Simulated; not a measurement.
The numbers below are computed, except where a source is named.
Bk40+, 57 electrons, occupied as [Kr] 4d10 4f11. Level of theory: Dirac Kohn-Sham, PBE, spin-unpolarised, spherical densities, point nucleus; open shells are shared between the two j in proportion to 2j + 1 (a radial shooting solver on a logarithmic mesh with Libxc functionals).

Unscreened Slater integrals over Kohn-Sham orbitals (cm^-1). Large and small components are both included.

\begin{tabular}{lr}
integral & value \\ \hline
F0(4f7/2,4f7/2) & 661310 \\
F2(4f7/2,4f7/2) & 350430 \\
F4(4f7/2,4f7/2) & 228690 \\
F6(4f7/2,4f7/2) & 167320 \\
F0(4f7/2,4f5/2) & 665980 \\
F2(4f7/2,4f5/2) & 352160 \\
F4(4f7/2,4f5/2) & 229650 \\
G2(4f7/2,4f5/2) & 348020 \\
G4(4f7/2,4f5/2) & 227070 \\
G6(4f7/2,4f5/2) & 166120 \\
F0(4f7/2,4d5/2) & 632610 \\
F2(4f7/2,4d5/2) & 315030 \\
F4(4f7/2,4d5/2) & 204400 \\
G1(4f7/2,4d5/2) & 326820 \\
G3(4f7/2,4d5/2) & 223900 \\
G5(4f7/2,4d5/2) & 164000 \\
F0(4f7/2,4d3/2) & 643050 \\
F2(4f7/2,4d3/2) & 322050 \\
G3(4f7/2,4d3/2) & 231210 \\
G5(4f7/2,4d3/2) & 168750 \\
F0(4f5/2,4f5/2) & 670790 \\
F2(4f5/2,4f5/2) & 354080 \\
F4(4f5/2,4f5/2) & 230760 \\
F0(4f5/2,4d5/2) & 636580 \\
F2(4f5/2,4d5/2) & 315010 \\
F4(4f5/2,4d5/2) & 203740 \\
G1(4f5/2,4d5/2) & 322790 \\
G3(4f5/2,4d5/2) & 221280 \\
G5(4f5/2,4d5/2) & 162110 \\
F0(4f5/2,4d3/2) & 647270 \\
F2(4f5/2,4d3/2) & 322300 \\
G1(4f5/2,4d3/2) & 340680 \\
G3(4f5/2,4d3/2) & 231620 \\
F0(4d5/2,4d5/2) & 617370 \\
F2(4d5/2,4d5/2) & 314490 \\
F4(4d5/2,4d5/2) & 213350 \\
F0(4d5/2,4d3/2) & 626570 \\
F2(4d5/2,4d3/2) & 318020 \\
G2(4d5/2,4d3/2) & 315180 \\
G4(4d5/2,4d3/2) & 213920 \\
F0(4d3/2,4d3/2) & 636390 \\
F2(4d3/2,4d3/2) & 322580 \\
\end{tabular}

The calculation behind this needed 0.12 s on one thread (processor not recorded).
